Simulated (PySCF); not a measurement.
Isomers of C7H9PS.

All values: PBE0/pcSseg-1 (PySCF) at GFN2-xTB geometries, gas phase, one conformer each.

(1) Rank by the lowest IAO charge on any atom, lowest value first.
A. `[CH3:1][C:2]([CH3:3])=[P:4][c:5]1[cH:6][cH:7][cH:8][s:9]1` with C2–P4–C5–C6 -176°
B. `[CH3:1][c:2]1[p:3][cH:4][s:5][c:6]1[CH:7]1[CH2:8][CH2:9]1` with S5–C6–C7–C8 34°
C. `[CH:1]#[C:2][CH2:3][P:4]1(=[S:5])[CH2:6][CH:7]=[CH:8][CH2:9]1` with C2–C3–P4–S5 179°
D. `[cH:1]1[cH:2][c:3]([PH:4][CH:5]2[CH2:6][CH2:7]2)[cH:8][s:9]1` with C2–C3–P4–C5 -144°, C3–P4–C5–C6 -171°
E. `[CH3:1][S:2][c:3]1[cH:4][cH:5][p:6][c:7]([CH3:8])[cH:9]1` with C1–S2–C3–C4 0°

(2) Rank by LUMO energy, highest first.
A. `[CH3:1][C:2]([CH3:3])=[P:4][c:5]1[cH:6][cH:7][cH:8][s:9]1` with C2–P4–C5–C6 -176°
B. `[cH:1]1[cH:2][c:3]([PH:4][CH:5]2[CH2:6][CH2:7]2)[cH:8][s:9]1` with C2–C3–P4–C5 -144°, C3–P4–C5–C6 -171°
C. `[CH2:1]=[C:2]([CH3:3])[PH:4][c:5]1[cH:6][cH:7][cH:8][s:9]1` with C1–C2–P4–C5 112°, C2–P4–C5–C6 117°
D. `[CH3:1][c:2]1[p:3][cH:4][s:5][c:6]1[CH:7]1[CH2:8][CH2:9]1` with S5–C6–C7–C8 34°
E. `[CH:1]#[C:2][CH2:3][P:4]1(=[S:5])[CH2:6][CH:7]=[CH:8][CH2:9]1` with C2–C3–P4–S5 179°
F. `[CH3:1][S:2][c:3]1[cH:4][p:5][cH:6][cH:7][c:8]1[CH3:9]` with C1–S2–C3–C4 0°

(3) Rank by the lowest Hirshfeld charge on any atom, highest value first.
A. `[CH3:1][c:2]1[p:3][cH:4][s:5][c:6]1[CH:7]1[CH2:8][CH2:9]1` with S5–C6–C7–C8 34°
B. `[CH3:1][S:2][c:3]1[cH:4][cH:5][p:6][c:7]([CH3:8])[cH:9]1` with C1–S2–C3–C4 0°
C. `[cH:1]1[cH:2][c:3]([PH:4][CH:5]2[CH2:6][CH2:7]2)[cH:8][s:9]1` with C2–C3–P4–C5 -144°, C3–P4–C5–C6 -171°
D. `[CH:1]#[C:2][CH2:3][P:4]1(=[S:5])[CH2:6][CH:7]=[CH:8][CH2:9]1` with C2–C3–P4–S5 179°

## Answers

(1) C (-0.605 e), B (-0.573 e), E (-0.509 e), A (-0.431 e), D (-0.331 e).

(2) E (0.11 eV), B (-0.51 eV), C (-0.88 eV), D (-1.20 eV), F (-1.35 eV), A (-1.54 eV).

(3) C (-0.092 e), B (-0.120 e), A (-0.151 e), D (-0.334 e).

All values together:

```
          SMILES  μ (D)  HOMO (eV)  LUMO (eV)  lowest IAO charge (e)  highest IAO charge (e)  lowest Hirshfeld charge (e)  highest Hirshfeld charge (e)
C#CCP1(=S)CC=CC1   4.36      -6.51       0.11             -0.605 (S)              +1.072 (P)                   -0.334 (S)                    +0.359 (P)
   CSc1ccpc(C)c1   2.09      -6.12      -1.31             -0.509 (C)              +0.313 (P)                   -0.120 (C)                    +0.059 (H)
  C=C(C)Pc1cccs1   1.21      -6.88      -0.88             -0.424 (C)              +0.385 (P)                   -0.123 (C)                    +0.116 (P)
     CSc1cpccc1C   1.39      -6.33      -1.35             -0.508 (C)              +0.369 (P)                   -0.127 (C)                    +0.076 (P)
   Cc1pcsc1C1CC1   2.17      -6.47      -1.20             -0.573 (C)              +0.347 (S)                   -0.151 (C)                    +0.127 (S)
   CSc1ccc(C)pc1   0.46      -6.17      -1.44             -0.508 (C)              +0.355 (P)                   -0.127 (C)                    +0.079 (P)
  CC(C)=Pc1cccs1   1.25      -6.13      -1.54             -0.431 (C)            +0.335 (P/S)                   -0.127 (C)                    +0.130 (S)
  CC(C)=Pc1ccsc1   1.98      -6.56      -1.37             -0.424 (C)              +0.342 (S)                   -0.122 (C)                    +0.104 (S)
 c1cc(PC2CC2)cs1   1.06      -6.47      -0.51             -0.331 (C)              +0.380 (P)                   -0.092 (C)                    +0.126 (P)
    C=CCPc1cccs1   1.12      -6.74      -0.90             -0.426 (C)              +0.373 (P)                   -0.115 (C)                    +0.115 (P)
   CSc1ccc(C)cp1   1.01      -6.06      -1.43             -0.509 (C)              +0.309 (P)                   -0.122 (C)                    +0.071 (P)
   CSc1cccc(C)p1   0.93      -6.14      -1.37             -0.510 (C)              +0.278 (P)                   -0.122 (C)                    +0.066 (P)
```

Conformers: `[CH:1]#[C:2][CH2:3][P:4]1(=[S:5])[CH2:6][CH:7]=[CH:8][CH2:9]1` with C2–C3–P4–S5 179°; `[CH3:1][S:2][c:3]1[cH:4][cH:5][p:6][c:7]([CH3:8])[cH:9]1` with C1–S2–C3–C4 0°; `[CH2:1]=[C:2]([CH3:3])[PH:4][c:5]1[cH:6][cH:7][cH:8][s:9]1` with C1–C2–P4–C5 112°, C2–P4–C5–C6 117°; `[CH3:1][S:2][c:3]1[cH:4][p:5][cH:6][cH:7][c:8]1[CH3:9]` with C1–S2–C3–C4 0°; `[CH3:1][c:2]1[p:3][cH:4][s:5][c:6]1[CH:7]1[CH2:8][CH2:9]1` with S5–C6–C7–C8 34°; `[CH3:1][S:2][c:3]1[cH:4][cH:5][c:6]([CH3:7])[p:8][cH:9]1` with C1–S2–C3–C4 180°; `[CH3:1][C:2]([CH3:3])=[P:4][c:5]1[cH:6][cH:7][cH:8][s:9]1` with C2–P4–C5–C6 -176°; `[CH3:1][C:2]([CH3:3])=[P:4][c:5]1[cH:6][cH:7][s:8][cH:9]1` with C2–P4–C5–C6 -68°; `[cH:1]1[cH:2][c:3]([PH:4][CH:5]2[CH2:6][CH2:7]2)[cH:8][s:9]1` with C2–C3–P4–C5 -144°, C3–P4–C5–C6 -171°; `[CH2:1]=[CH:2][CH2:3][PH:4][c:5]1[cH:6][cH:7][cH:8][s:9]1` with C1–C2–C3–P4 -108°, C2–C3–P4–C5 163°, C3–P4–C5–C6 111°; `[CH3:1][S:2][c:3]1[cH:4][cH:5][c:6]([CH3:7])[cH:8][p:9]1` with C1–S2–C3–C4 180°; `[CH3:1][S:2][c:3]1[cH:4][cH:5][cH:6][c:7]([CH3:8])[p:9]1` with C1–S2–C3–C4 180°.

Time and hardware: 12 timed runs behind this (PBE0/pcSseg-1 NMR shielding; inputs of 18 atoms) took 35 s to 2.4 min of wall time each (median 75 s), on one thread of various Arm Neoverse and Intel Xeon processors (where recorded). Some hosts were shared, so the times are rough.
